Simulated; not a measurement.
The numbers below are computed, except where a source is named.
Mean orbital radii <r> (bohr) of the berkelium ion Bk+, [Rn] 5f9 7s1, at several levels of relativity; Dirac values are averaged over j with weights 2j + 1. Spin-unpolarised spherical Kohn-Sham, PBEsol, point nucleus unless stated (finite: rms radius 5.8153 fm), a radial shooting solver on a logarithmic mesh with Libxc functionals. A level marked "c x" has the speed of light scaled by that factor and shares open shells by 2j + 1; other Dirac levels either fill j = l - 1/2 first or share by 2j + 1.

4p: non-rel. 0.3397; scalar-rel. 0.3189; scalar-rel., finite nucleus 0.3189; Dirac, c x 1.5 0.3298; change of magnitude, last against first (%) -2.92
4d: non-rel. 0.3338; scalar-rel. 0.3299; scalar-rel., finite nucleus 0.3299; Dirac, c x 1.5 0.3319; change of magnitude, last against first (%) -0.57
4f: non-rel. 0.3167; scalar-rel. 0.3215; scalar-rel., finite nucleus 0.3215; Dirac, c x 1.5 0.3187; change of magnitude, last against first (%) +0.64
5s: non-rel. 0.6941; scalar-rel. 0.6005; scalar-rel., finite nucleus 0.6012; Dirac, c x 1.5 0.6559; change of magnitude, last against first (%) -5.50
5p: non-rel. 0.7204; scalar-rel. 0.6797; scalar-rel., finite nucleus 0.6796; Dirac, c x 1.5 0.7012; change of magnitude, last against first (%) -2.67
5d: non-rel. 0.7914; scalar-rel. 0.7894; scalar-rel., finite nucleus 0.7894; Dirac, c x 1.5 0.7905; change of magnitude, last against first (%) -0.12
6s: non-rel. 1.582; scalar-rel. 1.328; scalar-rel., finite nucleus 1.330; Dirac, c x 1.5 1.480; change of magnitude, last against first (%) -6.49
6p: non-rel. 1.791; scalar-rel. 1.681; scalar-rel., finite nucleus 1.681; Dirac, c x 1.5 1.741; change of magnitude, last against first (%) -2.78
5f: non-rel. 1.120; scalar-rel. 1.237; scalar-rel., finite nucleus 1.237; Dirac, c x 1.5 1.165; change of magnitude, last against first (%) +4.03
6d (empty): non-rel. 2.839; scalar-rel. 3.021; scalar-rel., finite nucleus 3.021; Dirac, c x 1.5 2.928; change of magnitude, last against first (%) +3.17
7s: non-rel. 4.259; scalar-rel. 3.605; scalar-rel., finite nucleus 3.610; Dirac, c x 1.5 4.012; change of magnitude, last against first (%) -5.81
7p (empty): non-rel. 5.194; scalar-rel. 5.027; scalar-rel., finite nucleus 5.026; Dirac, c x 1.5 5.117; change of magnitude, last against first (%) -1.48

Time and hardware: 4 timed runs behind this needed 0.16 to 0.23 s of wall time each, on one thread (processor not recorded).
